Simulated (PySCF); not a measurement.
An unknown gives this computed stick spectrum. Method used: TDDFT PBE0/def2-SVPD, vertical, gas phase, core orbitals frozen in the response (PySCF 2.14.0, density-fitted response routines). Geometries: GFN2-xTB, one conformer each. The highest level found (7.46 eV, f 0.021 so far) is left out, since the window may have cut off a degenerate partner.

```tsv
state	E (eV)	f	main configurations (H = HOMO, L = LUMO)
S1	6.15	0.0000	H-1/H→L+1/L+2 (≥82%)
S2	6.38	0.0034	H-1/H→L+1/L+2 (≥72%)
S3	6.38	0.0033	H-1/H→L+1/L+2 (≥72%)
S4	6.90	0.021	H-1/H→L (≥92%)
S5	6.90	0.021	H-1/H→L (≥92%)
```

Triplets computed (Tamm–Dancoff): 5.05 eV.

Task: Which structure fits? All have the formula C6H12Si.
A. `CC#C[Si](C)(C)C`
B. `C1CC1C1C[SiH2]C1`
C. `C1C[SiH](C2CC2)C1`

Result: A. Its S1, at 6.15 eV, is the lowest among the candidates; the nearest of the others has S1 at 6.83 eV. S1 is HOMO-1/HOMO→LUMO+1/LUMO+2 (≥82%). Löwdin shares by element: HOMO (one of a set within 0.03 eV) carbon 82% or more (atoms not listed hold the other 18%); LUMO carbon 29% or more, silicon 15% (atoms not listed hold the other 56%). At the same level the other candidates give, for their lowest levels:
- `C1CC1C1C[SiH2]C1`: 6.83 eV (f 0.013); 7.11 eV (f 0.143); 7.29 eV (f 0.091); 7.31 eV (f 0.013); 7.33 eV (f 0.003); T1 6.19 eV; HOMO -7.72, LUMO 0.34 eV
- `C1C[SiH](C2CC2)C1`: 6.87 eV (f 0.001); 7.08 eV (f 0.166); 7.17 eV (f 0.037); 7.23 eV (f 0.006); 7.38 eV (f 0.000); T1 6.41 eV; HOMO -7.51, LUMO 0.62 eV

Orbitals of the list HOMO-3 to LUMO+2 that lie within 0.01 eV of each other are written together with a slash and their weights summed (≥ marks a lower bound); for degenerate orbitals outside that list single weights are arbitrary.

Without π bonds the low states may be Rydberg-like; a valence basis with one diffuse set may place them up to an eV too high.

Timing: 3 timed runs behind this (TDDFT PBE0/def2-SVPD; inputs of 19 atoms) needed 35 to 62 s of wall time each, on one thread of various AMD EPYC, Arm Neoverse and Intel Xeon processors. The hosts were shared with other jobs.
